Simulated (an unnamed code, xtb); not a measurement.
One start relaxed at several levels (xtb for GFN2-xTB, else the unnamed code in def2-TZVP; correlated levels with the program's default frozen cores; the unnamed code runs restricted): TiH4, start shape: square planar.

```xyz
5

Ti     0.0000     0.0000     0.0000
H     -0.0998     1.3917    -1.2774
H     -1.7963     0.3259     0.4955
H      0.0998    -1.3917     1.2774
H      1.7963    -0.3259    -0.4955
```
Charge 0, spin multiplicity 1.

The start has about D4h symmetry, which a relaxation tends to keep; saddle points are then followed down their imaginary modes, and whether a run stops on one can hang on numerical noise. Bonds are judged by distance (1.2 times the sum of covalent radii, 1.32 for bridging hydrogen, 1.5 where pieces are held stiffly; atoms across a flat four-ring of two O, N, S or halogen bridges, and doubly bridged s-block atoms, are not joined).

```tsv
level	first stationary point	lowering from it (kcal/mol)	final structure	point group	Ti–H bonds (Å)	lowest mode (cm⁻¹)	rough cost (core-s, shared machine)
GFN2-xTB	first-order saddle, 848i cm⁻¹	47.1	same bonds, tetrahedral	Td	1.731	630	-
HF	saddle of order 4, 943i, 616i, 616i, 605i cm⁻¹	44.9	same bonds, tetrahedral	Td	1.693	542	30
MP2	saddle of order 4, 1310i, 991i, 959i, 959i cm⁻¹	60.5	same bonds, tetrahedral	Td	1.685	483	50
CCSD(T)	saddle of order 4, 1799i, 1280i, 1107i, 1107i cm⁻¹	59.4	same bonds, tetrahedral	Td	(withheld)	(withheld)	300
```

Question: Estimate the withheld CCSD(T) entries.

Answer: 
- CCSD(T), Ti–H bonds (Å): 1.698
- CCSD(T), lowest mode (cm⁻¹): 479

MP2, CCSD(T): Frozen core orbitals: 5, fewer than the noble-gas cores hold.
